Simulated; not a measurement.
Reactions of `N[SiH](Cl)BO`.

Computed with an electronic-structure code on PBE0-D4/def2-TZVP structures; ΔE is electronic, products minus reactants. CBS: MP2 limit from def2 TZ/QZ plus the TZ coupled-cluster correction, frozen cores. This one scheme is used for every species. DFT in def2-TZVPP. Elements past krypton have def2 core potentials. For Br, Ge, Te outer-core shells are correlated without core-valence functions, which leaves a few kJ/mol of doubt a bond. Scalar relativity is left out up to krypton. One conformer a species, not always the lowest. Close contacts that the SMILES don't draw, and that count in the energies: Cl···B 2.13 Å in `BC(C)Cl`.

```json
{"reaction": "`N[SiH](Cl)BO` + `[NH2][GeH2][OH]` → `[NH2][GeH2][O][SiH](N)Cl` + `BO`", "CCSD(T)/CBS(def2) (kcal/mol)": "-39.4"}
{"reaction": "`N[SiH](Cl)BO` + `C[SiH](N)O` → `N[Si@H](Cl)[Si@@H](N)O` + `CBO`", "CCSD(T)/CBS(def2) (kcal/mol)": "-4.9"}
{"reaction": "`N[SiH](Cl)BO` + HCl → `N[SiH](Cl)Cl` + `BO`", "CCSD(T)/CBS(def2) (kcal/mol)": "-29.6"}
{"reaction": "`N[SiH](Cl)BO` + `[SiH3]CCBr` → `OBCCBr` + `N[SiH]([SiH3])Cl`", "CCSD(T)/CBS(def2) (kcal/mol)": "?"}
{"reaction": "`N[SiH](Cl)BO` + `CCl` → `N[SiH](Cl)CCl` + `BO`", "CCSD(T)/CBS(def2) (kcal/mol)": "-5.6"}
{"reaction": "`N[SiH](Cl)BO` + `OCCBF` → `OBCCO` + `N[SiH](Cl)BF`", "CCSD(T)/CBS(def2) (kcal/mol)": "3.4"}
{"reaction": "`N[SiH](Cl)BO` + `NB(F)[TeH]` → `N[SiH](Cl)BF` + `NB(O)[TeH]`", "CCSD(T)/CBS(def2) (kcal/mol)": "7.1"}
{"reaction": "`N[SiH](Cl)BO` + `N[SiH2]CCl` → `N[SiH2][SiH](N)Cl` + `OBCCl`", "CCSD(T)/CBS(def2) (kcal/mol)": "-8.7"}
{"reaction": "`N[SiH](Cl)BO` + `BC(C)Cl` → `BC(Cl)BO` + `C[SiH](N)Cl`", "CCSD(T)/CBS(def2) (kcal/mol)": "?"}
{"reaction": "`N[SiH](Cl)BO` + `N[SiH](N)F` → `N[Si@H](F)N[Si@@H](N)Cl` + `BO`", "CCSD(T)/CBS(def2) (kcal/mol)": "?"}
```

Q: Fill in the missing values. (Estimate.)

A: The calculation gave: `N[SiH](Cl)BO` + `[SiH3]CCBr` → `OBCCBr` + `N[SiH]([SiH3])Cl`: -8.0 kcal/mol; `N[SiH](Cl)BO` + `BC(C)Cl` → `BC(Cl)BO` + `C[SiH](N)Cl`: -20.9 kcal/mol; `N[SiH](Cl)BO` + `N[SiH](N)F` → `N[Si@H](F)N[Si@@H](N)Cl` + `BO`: -23.4 kcal/mol.

Largest T1 diagnostic: 0.014, for `BO`.

Wall-clock times of runs on species here (2 to 14 atoms): PBE0-D4/def2-TZVPP single point (27 runs), 0.2 to 14 s each on 2 to 4 threads, plus one NVIDIA H100 GPU for 3 of the runs; PBE0-D4/def2-TZVP vibrational analysis (19 runs), 1.5 s to 4.6 min each on 2 to 4 threads, plus one NVIDIA H100 GPU for one of the runs. They ran on various AMD EPYC, Arm Neoverse and Intel Xeon processors (where recorded). Some hosts and some GPUs were shared with other jobs. The program was a development build.
